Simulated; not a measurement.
Cost and result up the ladder for Cu(SMe2)(vinyl) (C₄H₉CuS) (15 atoms). Charge 0, multiplicity 1. Geometry: PBE-D4/def2-SVP.

```xyz
15

C    -1.592    1.714    0.802
C     1.094    1.532    1.592
C     0.414   -1.837   -1.855
C     0.372   -3.190   -1.902
Cu    0.041   -0.781   -0.341
S    -0.399    0.489    1.444
H    -1.224    2.164   -0.139
H    -1.775    2.496    1.566
H    -2.532    1.166    0.603
H     1.351    1.989    0.618
H     0.932    2.312    2.361
H     1.916    0.864    1.910
H     0.697   -1.345   -2.811
H     0.104   -3.809   -1.026
H     0.601   -3.764   -2.822
```

The program on 4 threads of Arm Neoverse V1 on a shared host. Times are rough, and most runs start from the orbitals of an earlier one. No level here is sound enough to serve as a yardstick. Binding counts from free atoms at the same level (C triplet, Cu doublet, S triplet, H doublet; other spins of the atoms weren't run), without zero-point energy or a counterpoise term.

Correlated methods freeze 18 core orbitals. No other spin state of charge 0 was run. Another isomer (singlet) lies 0.93 eV lower at PBE0-D4/def2-TZVP; other spin states weren't run for this one.

Run but left out: HF/STO-3G, BHLYP-D4/def2-TZVP (restricted singlet, unstable in another Hartree–Fock run and untested here); CCSD(T)/def2-SVP (restricted singlet, unstable towards broken spin symmetry).

Correlated methods converge slowly with the basis.

| level | functions | wall time | binding energy per atom (eV) | remarks |
| --- | --- | --- | --- | --- |
| PBE-D4/def2-SVP | 150 | 2.2 s | 3.91 | restricted SCF unstable in HF |
| PBE0-D4/def2-SVP | 150 | 2.9 s | 3.82 | restricted SCF unstable in HF |
| revPBE-D4/def2-TZVP | 260 | 3.9 s | 3.78 | restricted SCF unstable in HF |
| PBE-D4/def2-TZVP (with forces) | 260 | 4.7 s | 3.86 | restricted SCF unstable in HF |
| MP2/def2-TZVP | 260 | 6 s | 3.68 | restricted SCF unstable in HF |
| PBE0-D4/def2-TZVP | 260 | 7 s | 3.78 | restricted SCF unstable in HF |
| r2SCAN-D4/def2-TZVP | 260 | 8 s | 3.80 | restricted SCF unstable in HF |
| r2SCAN0-D4/def2-TZVP | 260 | 10 s | 3.73 | restricted SCF unstable in HF |
